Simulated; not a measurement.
Basis-set extrapolation for C6H4BF7O2 (`C[B-]1(F)OC(C(F)(F)F)=CC(C(F)(F)F)=[O+]1`) (PBE0-D4/def2-TZVP geometry, frozen core). Multiplicity 1, RHF reference.

```csv
,def2-TZVPP,def2-QZVPP
HF,-1100.618325,-1100.664991
MP2 correlation,-3.227283,-3.500250
CCSD(T) correlation,-3.372349,not run
```

Energies in hartree. Use E(X) = E(∞) + A·exp(−7.88·√X) for Hartree–Fock and E(X) = E(∞) + B·X^(−2.97) for correlation, with X = 3 and 4, and add CCSD(T) minus MP2 of the smaller set to the MP2 limit.

**Question.** What is the CCSD(T) energy at the basis-set limit?

**Answer.** HF limit: -1100.664991 + (-0.046666) × 0.13774 = -1100.67142. MP2 limit: -3.500250 + (-0.272967) × 0.74074 = -3.70245. Higher-order term: -3.372349 − (-3.227283) = -0.14507. Total: -1104.51894 hartree, 1387.0 kJ/mol below CCSD(T)/def2-TZVPP.

Wall times of runs on this molecule (20 atoms): PBE0-D4/def2-TZVPP single point, 7 s; CCSD(T)/def2-TZVPP single point, 1.9 min. They ran on one NVIDIA H100 GPU, with 11 threads of AMD EPYC 7R13. The hosts were shared with other jobs. The program was a development build.
